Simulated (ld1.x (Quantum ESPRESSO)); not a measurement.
LDA (PZ) PAW dataset for Gd (Z = 64), scalar-relativistic all-electron reference.

gadolinium (Gd), PAW, made with ld1.x (Quantum ESPRESSO) 7.5 (LDA (PZ), scalar-relativistic). Core [Kr] 4d10, reference 4f7 5s2 5p6 5d1 6s1 6p1. Waves: 5s (bound): rcut 1.70, rcutus 1.95 bohr; 6s (bound): rcut 1.70, rcutus 1.95 bohr; 5p (bound): rcut 2.35, rcutus 3.10 bohr; 6p (bound): rcut 2.35, rcutus 3.10 bohr; 5d (bound): rcut 1.95, rcutus 2.60 bohr; 5d channel at 1.95 Ry: rcut 1.95, rcutus 2.60 bohr; 4f (bound): rcut 0.60, rcutus 0.70 bohr; 4f channel at 0.95 Ry: rcut 0.60, rcutus 0.70 bohr. Local part: all-electron potential smoothed inside 2.95 bohr (lloc = -1). Core correction: Bessel-smoothed model core, default radius (core density twice the valence density). Augmentation charge: PSQ, inside the norm-conserving radii.

All-electron outer shells of the reference configuration (LDA (PZ), scalar-relativistic, ld1.x):

```json
{"shell": "4p", "level (eV)": "-277.11", "outermost node (bohr)": "0.29", "outermost maximum (bohr)": "0.54"}
{"shell": "4d", "level (eV)": "-148.88", "outermost node (bohr)": "0.27", "outermost maximum (bohr)": "0.56"}
{"shell": "5s", "level (eV)": "-51.18", "outermost node (bohr)": "0.65", "outermost maximum (bohr)": "1.20"}
{"shell": "5p", "level (eV)": "-28.66", "outermost node (bohr)": "0.70", "outermost maximum (bohr)": "1.35"}
{"shell": "4f", "level (eV)": "-10.21", "outermost node (bohr)": "–", "outermost maximum (bohr)": "0.56"}
{"shell": "6s", "level (eV)": "-5.04", "outermost node (bohr)": "1.60", "outermost maximum (bohr)": "3.29"}
{"shell": "5d", "level (eV)": "-3.74", "outermost node (bohr)": "0.79", "outermost maximum (bohr)": "1.95"}
{"shell": "6p", "level (eV)": "-1.99", "outermost node (bohr)": "1.91", "outermost maximum (bohr)": "4.44"}
```

(1) Estimate the cutoffs (Ry, on a coarse ladder) from which the occupation-weighted sum of valence levels, in a spherical-Bessel basis at the reference potential, stays within 10 and 1 mRy of its value at 400 Ry.

(2) What does a ghost test show?

(3) Is the overlap operator S = 1 + Σ q|β⟩⟨β| positive definite (Bessel basis up to 400 Ry)?

(4) Which valence shell sets the plane-wave cutoff?

## Answers

(1) over 300 Ry and over 300 Ry.

(2) No extra level below or beside the all-electron valence levels (s, p, d, f tested).

(3) Yes: its lowest eigenvalue is 0.09 (p channel).

(4) 4f: its level needs over 300 Ry to come within 1 mRy, against 18 Ry for 6s.

Its largest configuration-test error is +7.2 meV (4f7 5s2 5p6 5d1 6s2 6p0). Test run stopped at test 4 of 9 (negative rho).

Time and hardware: the run behind this took 2.5 s (wall time) on one thread (processor not recorded).
